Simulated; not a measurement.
A set of 12 reactions (ligand exchange), with CCSD(T)/CBS values in kJ/mol:

```tsv
reaction	ΔE
`[CH3][GeH]([F])[Cl]` + NH₃ → `[CH3][GeH]([NH2])[Cl]` + H–F	46.3
`C=C([SiH3])OC` + `[NH2][Al]([OH])[SH]` → `[NH2][Al]([SH])[O][SiH3]` + `C=COC`	-118.5
`BN(C=C)[SiH2][SiH3]` + NH₃ → `N[SiH2][SiH3]` + `BNC=C`	-6.2
`C=C[CH2][Al]([Cl])[Cl]` + CH₃OH → `C[O][Al]([Cl])[Cl]` + `C=CC`	-127.6
`OC[BH][AlH2]` + H–F → `F[BH][AlH2]` + CH₃OH	-126.4
`[O]=[Ta]([OH])([OH])[F]` + NH₃ → `[NH2][Ta](=[O])([OH])[F]` + H₂O	42.0
`FB(F)Cl` + H₂S → `FB(S)Cl` + H–F	70.0
`[F][Sn][Br]` + HCl → `[Cl][Sn][Br]` + H–F	-30.9
`[CH3][GeH]([F])[Cl]` + H₂Se → `[CH3][GeH]([F])[SeH]` + HCl	16.4
`NB(S)S` + `O[SiH3]` → `[SiH3]OB(S)S` + NH₃	-20.7
`[F][Sn][Br]` + NH₃ → `[NH2][Sn][Br]` + H–F	54.2
`C[Se][InH][Cl]` + H–F → `[F][InH][Cl]` + `C[SeH]`	59.1
```

Gas-phase electronic energies from the program, PBE0-D4/def2-TZVP geometries. CCSD(T)/CBS is the MP2 limit (def2-TZVPP, def2-QZVPP) plus CCSD(T) − MP2 in def2-TZVPP, frozen cores. This one scheme is used for every species. DFT in def2-TZVPP. B3LYP here is the variant with VWN-RPA as its local correlation; programs differ in this. Elements past krypton have def2 core potentials. For Br, Ge, In, Se, Sn, Ta outer-core shells are correlated without core-valence functions, which leaves a few kJ/mol of doubt a bond. Scalar relativity is left out up to krypton. One conformer a species, not always the lowest.

Q: Give the mean, mean absolute and largest difference (level minus CCSD(T)/CBS, kJ/mol) for: PBE-D4, PBE0-D4, ωB97X-V, ωB97M-V, PBE, B3LYP, HF/def2-TZVPP, CCSD/def2-TZVPP, CCSD(T)/def2-TZVPP, HF/def2-QZVPP, MP2/def2-QZVPP, SCS-MP2/def2-QZVPP, HF/CBS(def2), MP2/CBS(def2). (Estimate.)

A: the program gave:
```json
{"level": "PBE-D4", "mean": "3.1", "mean absolute": "6.4", "largest": "16.1"}
{"level": "PBE0-D4", "mean": "1.8", "mean absolute": "3.8", "largest": "13.4"}
{"level": "ωB97X-V", "mean": "1.8", "mean absolute": "7.1", "largest": "-17.8"}
{"level": "ωB97M-V", "mean": "2.0", "mean absolute": "5.7", "largest": "-11.9"}
{"level": "PBE", "mean": "2.6", "mean absolute": "8.1", "largest": "-15.6"}
{"level": "B3LYP", "mean": "-0.5", "mean absolute": "12.1", "largest": "-21.5"}
{"level": "HF/def2-TZVPP", "mean": "-3.6", "mean absolute": "18.0", "largest": "-31.4"}
{"level": "CCSD/def2-TZVPP", "mean": "-0.9", "mean absolute": "4.5", "largest": "10.3"}
{"level": "CCSD(T)/def2-TZVPP", "mean": "-0.3", "mean absolute": "2.5", "largest": "5.7"}
{"level": "HF/def2-QZVPP", "mean": "-3.4", "mean absolute": "19.4", "largest": "-32.7"}
{"level": "MP2/def2-QZVPP", "mean": "-0.3", "mean absolute": "2.6", "largest": "6.7"}
{"level": "SCS-MP2/def2-QZVPP", "mean": "-0.9", "mean absolute": "3.5", "largest": "-7.0"}
{"level": "HF/CBS(def2)", "mean": "-3.3", "mean absolute": "19.6", "largest": "-32.8"}
{"level": "MP2/CBS(def2)", "mean": "-0.3", "mean absolute": "3.6", "largest": "9.4"}
```

The largest T1 diagnostic in the set is 0.020, for `[O]=[Ta]([OH])([OH])[F]` (customary mark 0.02).

CCSD(T)/CBS is a level of theory with its own doubt, and the functionals carry their triple-zeta basis error, so these figures describe this set and don't rank the functionals.

Wall times of runs on species here (2 to 16 atoms): PBE-D4/def2-TZVPP single point (35 runs), 0.2 to 13 s each on 2 to 4 threads, plus one NVIDIA H100 GPU for one of the runs; wB97X-V/def2-TZVPP single point (35 runs), 0.4 to 21 s each on 2 to 4 threads, plus one NVIDIA H100 GPU for one of the runs; wB97M-V/def2-TZVPP single point (35 runs), 0.55 to 26 s each on 2 to 4 threads, plus one NVIDIA H100 GPU for one of the runs; CCSD(T)/def2-QZVPP single point (10 runs), 0.75 to 87 s each on 2 threads, plus one NVIDIA H100 GPU for 3 of the runs; CCSD(T)/def2-TZVPP single point (35 runs), 0.25 s to 5.8 min each on 2 to 4 threads, plus one NVIDIA H100 GPU for 6 of the runs; PBE0-D4/def2-TZVP vibrational analysis (32 runs), 0.8 s to 5 min each on 2 to 4 threads, plus one NVIDIA H100 GPU for 2 of the runs. They ran on various AMD EPYC and Arm Neoverse processors (where recorded). Some hosts and some GPUs were shared, so the times are rough. The program was a development build.
